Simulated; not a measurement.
Lv, 116 electrons, occupied as [Rn] 5f14 6d10 7s2 7p3 7d1 (a chosen configuration; the ground configuration is not known). Method: Dirac Kohn-Sham, revPBE, spin-unpolarised, spherical densities, point nucleus; open shells fill j = l - 1/2 first; computed with a radial shooting solver on a logarithmic mesh with Libxc functionals.

Unscreened Slater integrals over Kohn-Sham orbitals (eV). Large and small components are both included. Empty in this configuration: 7d5/2.

integral,value
"F0(7d3/2,7d3/2)",2.7489
"F2(7d3/2,7d3/2)",1.3666
"F0(7d3/2,7p3/2)",3.6040
"F2(7d3/2,7p3/2)",1.0008
"G1(7d3/2,7p3/2)",0.78183
"G3(7d3/2,7p3/2)",0.46790
"F0(7d3/2,7p1/2)",3.6690
"G1(7d3/2,7p1/2)",0.26847
"F0(7d3/2,7s1/2)",3.6870
"G2(7d3/2,7s1/2)",0.094187
"F0(7d3/2,7d5/2)",2.6764
"F2(7d3/2,7d5/2)",1.3415
"G2(7d3/2,7d5/2)",1.3392
"G4(7d3/2,7d5/2)",0.85948
"F0(7p3/2,7p3/2)",7.7201
"F2(7p3/2,7p3/2)",4.1643
"F0(7p3/2,7p1/2)",8.7741
"G2(7p3/2,7p1/2)",3.7457
"F0(7p3/2,7s1/2)",9.1527
"G1(7p3/2,7s1/2)",3.5797
"F0(7p3/2,7d5/2)",3.4012
"F2(7p3/2,7d5/2)",0.85881
"G1(7p3/2,7d5/2)",0.58736
"G3(7p3/2,7d5/2)",0.35474
"F0(7p1/2,7p1/2)",10.677
"F0(7p1/2,7s1/2)",11.499
"G1(7p1/2,7s1/2)",7.6982
"F0(7p1/2,7d5/2)",3.4490
"G3(7p1/2,7d5/2)",0.11615
"F0(7s1/2,7s1/2)",12.603
"F0(7s1/2,7d5/2)",3.4625
"G2(7s1/2,7d5/2)",0.056361
"F0(7d5/2,7d5/2)",2.6116
"F2(7d5/2,7d5/2)",1.3256
"F4(7d5/2,7d5/2)",0.85395

Run time: the calculation behind this took 0.32 s of wall time on one thread (processor not recorded).
